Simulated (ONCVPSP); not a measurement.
**Debugging a pseudopotential input (Fr, ONCVPSP 4.0.1)**

Command:

```bash
oncvpsp.x < Fr.dat > Fr.out
```

Input:

```
# ATOM AND REFERENCE CONFIGURATION
# atsym  z   nc   nv     iexc    psfile
  Fr 87.00   13    2        3      upf
#
#   n    l    f
    1    0    2.00
    2    0    2.00
    2    1    6.00
    3    0    2.00
    3    1    6.00
    3    2   10.00
    4    0    2.00
    4    1    6.00
    4    2   10.00
    4    3   14.00
    5    0    2.00
    5    1    6.00
    5    2   10.00
    6    0    2.00
    6    1    6.00
#
# PSEUDOPOTENTIAL AND OPTIMIZATION
# lmax
    2
#
#   l,   rc,      ep,       ncon, nbas, qcut
    0    3.05    0.00    4    8    3.40
    1    2.55    0.00    3    7    3.50
    2    2.55    0.03    4   14    3.80
#
# LOCAL POTENTIAL
# lloc, lpopt,  rc(5),   dvloc0
    4    5    1.75    1.00
#
# VANDERBILT-KLEINMAN-BYLANDER PROJECTORs
# l, nproj, debl
    0    2    0.60
    1    2    1.00
    2    2    1.50
#
# MODEL CORE CHARGE
# icmod, fcfact, rcfact
    3    2.00    1.45
#
# LOG DERIVATIVE ANALYSIS
# epsh1, epsh2, depsh
   -3.00    5.00    0.02
#
# OUTPUT GRID
# rlmax, drl
    6.00    0.01
#
# TEST CONFIGURATIONS
# ncnf
    4
# nvcnf
#   n    l    f
    3
    6    0    2.00
    6    1    6.00
    7    0    1.00
#
    3
    6    0    2.00
    6    1    6.00
    7    0    0.50
#
    3
    6    0    2.00
    6    1    6.00
    7    1    1.00
#
    3
    6    0    2.00
    6    1    6.00
    6    2    1.00
#
```

This is an input that runs to its end, with one change: nbas of l = 2 set to 14. The unchanged file is no sound one. Note: no bound ghost flagged; GHOST(+) flagged for s at 17.1 eV, p at 75.8 eV.

Task: How does the run end?

Result: The program refuses the input: "test_data: must have ncon+3 <= nbas <= ncon+5, l= 2".

```
ONCVPSP  (Optimized Norm-Conservinng Vanderbilt PSeudopotential)
scalar-relativistic version 4.0.1

test_data: must have ncon+3 <= nbas <= ncon+5, l=   2
 for nproj=2
ERROR: test_data found   1 ERROR; stopping
```
